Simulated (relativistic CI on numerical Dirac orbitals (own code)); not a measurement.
**Mc LIX: q coefficients and field-shift factors**

Computed by Dirac-Coulomb-Breit CI, KLI orbitals optimised for each configuration, derivatives by finite differences, unscaled Slater integrals, QED left out (own radial code, finite nucleus).

Configuration list (outside the closed core [Ar] 3d10): 4s2 4p6 4d10 4f11, 4s2 4p6 4d9 4f12, 4s2 4p6 4d8 4f13, 4s2 4p6 4d10 4f10 5s, 4s2 4p6 4d10 4f9 5s2, 4s2 4p5 4d10 4f12, 4s2 4p4 4d10 4f13, 4s 4p6 4d10 4f12. Levels of other configurations are missing.

With x = (α/α₀)² − 1 an excitation energy changes as ω = ω₀ + qx; K = 2q/ω₀ is the relative enhancement. Terms are leading LS components, so labels can repeat. The field-shift factor is F = δν/δ⟨r²⟩ for the transition from the lowest level.

Lowest level 4s2 4p6 4d10 4f11 4I°_15/2.

```csv
Level,ω₀ (cm⁻¹),q (cm⁻¹),K,F (GHz/fm²)
4s2 4p6 4d10 4f11 2G°_9/2,49909,1070,0.0429,4.22
4s2 4p6 4d10 4f11 2H°_11/2,72867,3088,0.0847,7.58
4s2 4p6 4d10 4f11 2P°_3/2,83397,3857,0.0925,8.35
4s2 4p6 4d10 4f11 2D°_5/2,150674,9353,0.124,16.9
4s2 4p6 4d10 4f11 2F°_7/2,188029,13980,0.149,23.3
4s2 4p6 4d10 4f11 4I°_13/2,347419,333600,1.92,167
4s2 4p6 4d10 4f11 2H°_9/2,395963,335600,1.7,172
4s2 4p6 4d10 4f11 2H°_11/2,408529,332900,1.63,173
4s2 4p6 4d10 4f11 4F°_7/2,413719,336200,1.63,174
4s2 4p6 4d10 4f11 2K°_15/2,418674,323300,1.54,171
4s2 4p6 4d10 4f11 4S°_3/2,422808,339000,1.6,175
4s2 4p6 4d10 4f11 4G°_9/2,446617,338500,1.52,178
4s2 4p6 4d10 4f11 2D°_5/2,452781,334400,1.48,177
4s2 4p6 4d10 4f11 2P°_1/2,469373,338000,1.44,179
4s2 4p6 4d10 4f11 2I°_13/2,475209,328800,1.38,178
4s2 4p6 4d10 4f11 2I°_11/2,483028,327100,1.35,178
4s2 4p6 4d10 4f11 2L°_17/2,491230,320900,1.31,177
4s2 4p6 4d10 4f11 4D°_3/2,497222,338300,1.36,183
4s2 4p6 4d10 4f11 2F°_5/2,504793,341200,1.35,184
4s2 4p6 4d10 4f11 4D°_7/2,505021,344000,1.36,185
4s2 4p6 4d10 4f11 2H°_9/2,552466,337100,1.22,188
4s2 4p6 4d10 4f11 2G°_7/2,605172,333500,1.1,191
4s2 4p6 4d10 4f11 2F°_5/2,710328,337200,0.949,204
```

At this charge energies of transitions that change n are usually good to better than 1 %, and those within a shell (Δn = 0) to a few per cent.
